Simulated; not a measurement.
Problem. The flerovium ion Fl11+ is in [Rn] 5f14 6d3. Calculated with a radial shooting solver on a logarithmic mesh with Libxc functionals: non-relativistic Kohn-Sham, PBE, spin-polarised, spherical densities, point nucleus. Open shells are filled with parallel spins first. One electron is removed from 5f, 6d, 6s, 6p in turn, with full relaxation. Which removal costs least, and what does each cost?

Solution. 6d 179.68 eV; 6p 229.24 eV; 6s 260.11 eV; 5f 303.79 eV. The 6d electron leaves first.

Timing: 5 timed runs behind this took 0.25 to 0.26 s of wall time each (median 0.26 s), on one thread (processor not recorded).
